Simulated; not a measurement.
Results of a calculation; reference values are marked as such.
Lr12+, 91 electrons, occupied as [Hg] 5f(5/2: 5, 7/2: 4) 6p(1/2: 2, 3/2: 0) (not the ground configuration).

Level of theory: Dirac Kohn-Sham, BLYP, spin-unpolarised, spherical densities, finite nucleus; Fermi nuclear charge, rms radius 5.95 fm (estimated from 0.836 A^(1/3) + 0.57 fm) (a radial shooting solver on a logarithmic mesh with Libxc functionals).

Energy parts (hartree):
total: -37686.7680
kinetic: 49618.0087
electron-nucleus: -99798.7011
Hartree: 13081.3540
exchange-correlation: -587.4295

Orbitals (lengths in bohr, moments of r in powers of bohr; <r^-3> diverges for s and p1/2; r(90%) holds 90 % of the orbital's charge):
orbital  occ.  eigenvalue (hartree)  <r^-3>      <r^2>  r(90%)
1s1/2       2             -5640.262       -  0.0001871  0.0215
2s1/2       2             -1108.290       -   0.002700  0.0752
2p1/2       2             -1075.349       -   0.001800  0.0643
2p3/2       4             -824.2981   53710   0.002952  0.0801
3s1/2       2             -295.3168       -    0.01760   0.183
3p1/2       2             -279.7315       -    0.01557   0.175
3p3/2       4             -220.2050   14020    0.02156   0.204
3d3/2       4             -195.7141    2523    0.01594   0.181
3d5/2       6             -184.5574    1801    0.01750   0.189
4s1/2       2             -85.70972       -    0.07980   0.380
4p1/2       2             -78.34223       -    0.07829   0.380
4p3/2       4             -61.95363    3940     0.1034   0.435
4d3/2       4             -50.36300   682.4    0.09989   0.435
4d5/2       6             -47.50607   471.6     0.1074   0.450
4f5/2       6             -32.24078   124.2    0.09542   0.439
4f7/2       8             -31.43221   114.3    0.09881   0.447
5s1/2       2             -25.99194       -     0.3188   0.752
5p1/2       2             -22.86667       -     0.3362   0.776
5p3/2       4             -18.44346    1062     0.4403   0.888
5d3/2       4             -13.83553   162.6     0.5121   0.970
5d5/2       6             -13.16801   110.7     0.5499    1.00
6s1/2       2              -9.55379       -      1.269    1.49
6p1/2       2              -8.42981       -      1.428    1.59
5f5/2       5              -7.84842   20.57     0.7957    1.24
5f7/2       4              -7.71860   18.74     0.8228    1.26
6p3/2       0              -7.35817   261.0      1.825    1.79

The highest occupied level is 5f7/2 at -210.03 eV. Summed over all electrons, <r^2> = 24.56 bohr^2, which gives a Langevin (diamagnetic) susceptibility term of -19.5 x 10^-6 cm^3/mol. The density falls to 0.001 e/bohr^3 at r = 2.31 bohr. The electron density at the nucleus is 1.575e+07 e/bohr^3.

Timing: the run behind this needed 0.25 s of wall time on one thread (processor not recorded).
